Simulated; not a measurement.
Reactions of `O[Si](O)(F)N[SiH2]Cl`.

Program: an electronic-structure code. Geometries: PBE0-D4/def2-TZVP. ΔE: electronic, gas phase. CCSD(T)/CBS is the MP2 limit (def2-TZVPP, def2-QZVPP) plus CCSD(T) − MP2 in def2-TZVPP, frozen cores. For Br outer-core shells are correlated without core-valence functions, which leaves a few kJ/mol of doubt a bond. Scalar relativity is left out up to krypton. Each species was taken in one conformer, which may not be the lowest.

(1) Order these by ΔE at CCSD(T)/CBS, lowest first. (Best estimate.)
A. `O[Si](O)(F)N[SiH2]Cl` + `N[SiH2]CF` → `O[Si](O)(F)CF` + `N[SiH2]N[SiH2]Cl`
B. `O[Si](O)(F)N[SiH2]Cl` + `C=CNC` → `C=CN(C)[SiH2]Cl` + `N[Si](O)(O)F`
C. `O[Si](O)(F)N[SiH2]Cl` + `FC(Cl)(Br)Br` → `O[Si](O)(Cl)N[SiH2]Cl` + `FC(F)(Br)Br`
D. `O[Si](O)(F)N[SiH2]Cl` + `F[SiH2][AlH2]` → `O[Si](O)(F)N[SiH2]F` + `[AlH2][SiH2]Cl`

Largest T1 diagnostic: 0.012, for `F[SiH2][AlH2]`.

## Answers

(1) D (-18.1 kJ/mol), B (-5.4 kJ/mol), A (+2.8 kJ/mol), C (+34.7 kJ/mol).

Wall-clock times of runs on species here: PBE0-D4/def2-TZVP vibrational analysis (8 runs), 43 s to 2.2 min each. They ran on 2 to 4 threads of various Arm Neoverse and Intel Xeon processors (where recorded), plus one NVIDIA H100 GPU for one of the runs. Some shared hosts and GPUs; development build.
